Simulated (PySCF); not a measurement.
Si2GeH6O2F2

The system: Si2GeH6O2F2, a molecule drawn to mimic a surface site (built as: Si site whose three back bonds go to OSiH3, OGeH3, F; end group F); neutral, singlet. The structure, one conformer, was relaxed in the gas phase by PBE0-D3(BJ)/def2-SVP. No frequency run checks that it is a minimum.

SMILES: F[Si](F)(O[SiH3])[O][GeH3]

```tsv
atom	x (Å)	y (Å)	z (Å)
Si1	0.625	-0.735	-0.863
O2	-0.110	0.683	-0.558
Si3	-0.713	2.110	-1.175
O4	0.690	-1.646	0.466
Ge5	0.012	-1.470	2.117
F6	2.100	-0.470	-1.432
F7	-0.160	-1.495	-2.037
H8	0.263	2.701	-2.135
H9	-2.008	1.850	-1.866
H10	-0.929	3.036	-0.029
H11	-1.501	-1.231	1.988
H12	0.328	-2.797	2.813
H13	0.714	-0.281	2.790
```

Shieldings: GIAO PBE0/pcSseg-1. Shifts are against computed references at the same level: H TMS (σ 31.27 ppm), Si TMS (σ 352.0 ppm). Core levels by delta-SCF with SCAN, pcX-2 on the ionised atom and pcseg-1 elsewhere, spin-free X2C (2p3/2 is the spin-free 2p value less a third of a first-order spin-orbit splitting); from the vacuum level, for chosen atoms.

Task: Give the NMR and core-level values of the distinct atoms.

Result: 
```tsv
atoms	bonded to	σ (ppm)	δ (ppm)	core level (eV)
Si1	2 F + 2 O	447.7	-95.7	2p3/2 109.59
O2	2 Si	302.0	-	1s 538.65
Si3	1 O + 3 H	385.4	-33.4	-
O4	1 Ge + 1 Si	313.7	-	1s 538.18
Ge5	1 O + 3 H	1402.2	-	-
F6	1 Si	333.9	-	1s 692.78
F7	1 Si	332.2	-	1s 692.77
H8 H9 H10	1 Si	26.21	5.06	-
H11 H12 H13	1 Ge	26.06	5.20	-
```

Values are those of this one static structure, with the three H of a rotating XH3 group averaged; atoms that internal rotation interchanges would show their mean in an NMR spectrum.

Task: Which of O2, O4 holds its core electrons tightest, and by how much against the loosest?

Result: O2 (bonded to 2 Si), by 0.47 eV over O4 (bonded to 1 Ge + 1 Si).

Task: By CAM-B3LYP/def2-SVPD (TDDFT singlets, Tamm-Dancoff triplets, ionisation by delta-SCF), where does absorption start, and what does vertical ionisation take?

Result: The lowest singlet lies at 7.54 eV (f 0.002), the strongest of the first 6 at 8.69 eV (f 0.079), the lowest triplet at 7.12 eV; vertical ionisation takes 11.49 eV.

Shieldings and excitations lack spin-orbit coupling, which matters at and next to atoms heavier than Zn.

Run times: 3 timed runs behind this (inputs of 13 atoms) took 29 s to 6.4 min of wall time each, on one thread of Arm Neoverse V2. For example: PBE0/pcSseg-1 NMR shielding, 29 s; TDDFT CAM-B3LYP/def2-SVPD, 6.4 min. The times give a sense of scale, and aren't a controlled comparison. The hosts were shared, so the times are rough.
